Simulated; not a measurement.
Input:

Input:
```yaml
crystal:
  periodic: [false, false, false]
  atoms:
    - {symbol: Cl, position_ang: [-0.00000000, -0.00000000, -2.25495647]}
    - {symbol: I, position_ang: [0.00000000, 0.00000000, 0.72328792]}
basis:
  gaussian:
    orbitals: def2-TZVPD
hamiltonian:
  xc: {name: SVWN5}
total_charge: -1
magnetization: {spin_polarized: true, initial_magnetization: 1}
output: {forces: true}
```

**Question.** Predict the final energy.

**Answer.** -756.12067 Eh (SVWN5/def2-TZVPD). The basis has 105 functions.
